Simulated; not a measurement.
The numbers below are computed, except where a source is named.
Task: Coulomb parameter of the 5d shell of neutral hafnium in the model configuration [Xe] 4f14 5d1 6s2 6p1, as a second difference U = [E(n + 0.25) + E(n - 0.25) - 2 E(n)] / (0.25)^2 with all orbitals relaxed. "Bare": the charge of the atom changes with n. "Screened": the 6p shell takes up the change at fixed total charge, which measures U(5d,5d) + U(6p,6p) - 2 U(5d,6p). Code: a radial shooting solver on a logarithmic mesh with Libxc functionals. Model: scalar-relativistic Kohn-Sham, LDA (Slater exchange, Perdew-Wang correlation), spin-unpolarised, spherical densities, point nucleus. Estimate both.

Result: U(bare) = 7.536 eV, U(screened by 6p) = 1.618 eV, against the Slater integral F0(5d,5d) = 11.079 eV with frozen orbitals. The step up makes a negative ion, whose loosely bound charge lowers the bare value.

Time and hardware: 5 timed runs behind this took 0.17 to 0.18 s of wall time each (median 0.18 s), on one thread (processor not recorded).
